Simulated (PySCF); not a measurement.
**Th(55+) (thorium, charge +55) across methods**

[Ar] 3d10 4s2 4p5, 2P determinant. Calculation: PySCF 2.14, in an even-tempered Gaussian basis (17 s from 7.7 bohr⁻², ratio 2.5; 11 p from 10 bohr⁻², ratio 2.5; 8 d from 18 bohr⁻², ratio 2.5; 4 f from 51 bohr⁻², ratio 2.7; 4 g from 76 bohr⁻², ratio 2.7); the non-relativistic Hamiltonian (point nucleus).

| method | E (hartree) | mean ε 4s β (eV) | mean ε 4p α (eV) | mean ε 4p β (eV) | Σ⟨r²⟩ (bohr²) | ⟨S²⟩ |
| --- | --- | --- | --- | --- | --- | --- |
| revPBE | -22020.37 | -3453.2 | -3349.8 | -3344.2 | 1.414 | 0.750 |
| r2SCANh | -22020.65 | -3460.8 | -3355.5 | -3349.2 | 1.416 | 0.751 |
| PBE0 | -22020.19 | -3464.1 | -3358.4 | -3352.5 | 1.415 | 0.751 |
| r2SCAN | -22020.60 | -3456.9 | -3352.3 | -3346.1 | 1.416 | 0.751 |
| UHF | -22019.04546 | -3494.5 | -3382.6 | -3375.5 | 1.415 | 0.752 |
| PBE | -22019.90 | -3453.3 | -3349.7 | -3344.2 | 1.414 | 0.750 |
| LDA | -22009.43 | -3453.0 | -3349.6 | -3344.2 | 1.415 | 0.750 |

A non-relativistic calculation at this Z misses sizeable relativistic shifts. Spin-orbit coupling, absent here, splits the open shell strongly.
